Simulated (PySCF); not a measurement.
**Distorted geometries of [Ac(OH)2]+**

[Ac(OH)2]+ (singlet). PySCF 2.14.0, RKS PBE, Ac Stuttgart RSC 1997 with ECP60, O def2-SVP, H def2-SVP; non-relativistic Hamiltonian with scalar-relativistic core potentials where named; density fitting; no spin-orbit coupling. Relaxed geometry:

```xyz
5

Ac   -0.7898    0.7529   -0.0556
O     0.0917    0.0415    1.7530
H     0.5794   -0.3718    2.4875
O     0.0917   -0.2163   -1.7401
H     0.5794   -0.7329   -2.4060
```

**Question.** Order these distorted geometries by energy above the relaxed one, lowest first.
A.
```xyz
5

Ac   -0.8158    0.6635    0.0069
O     0.0705    0.0909    1.7731
H     0.6547   -0.3881    2.4313
O     0.0371   -0.1622   -1.7415
H     0.6059   -0.7307   -2.4309
```
B.
```xyz
5

Ac   -0.8337    0.7326   -0.0881
O     0.1648    0.0397    1.7853
H     0.5331   -0.2822    2.4876
O     0.0998   -0.2277   -1.7862
H     0.5884   -0.7890   -2.3597
```
C.
```xyz
5

Ac   -0.8287    0.7489   -0.1140
O     0.1221   -0.0157    1.7906
H     0.5228   -0.3391    2.5887
O     0.1219   -0.2196   -1.7164
H     0.6144   -0.7010   -2.5100
```

**Answer.** A (0.28 eV), C (0.32 eV), B (0.60 eV).

**Question.** Which forces (eV/Å) act in the one that lies 0.32 eV up?

**Answer.** 
```
Ac   0.87 -0.68  2.26
O   -1.57  1.29 -2.73
H    0.56 -0.46  0.93
O    1.45 -1.42 -2.73
H   -1.31  1.27  2.27
```
Forces carry noise of the integration grid, about 0.01 to 0.03 eV/Å.

Cost: 4 timed runs behind this (inputs of 5 atoms) needed 8.2 s to 2.4 min of wall time each, on 2 threads of Arm Neoverse V1. The hosts were shared, so the times are rough.
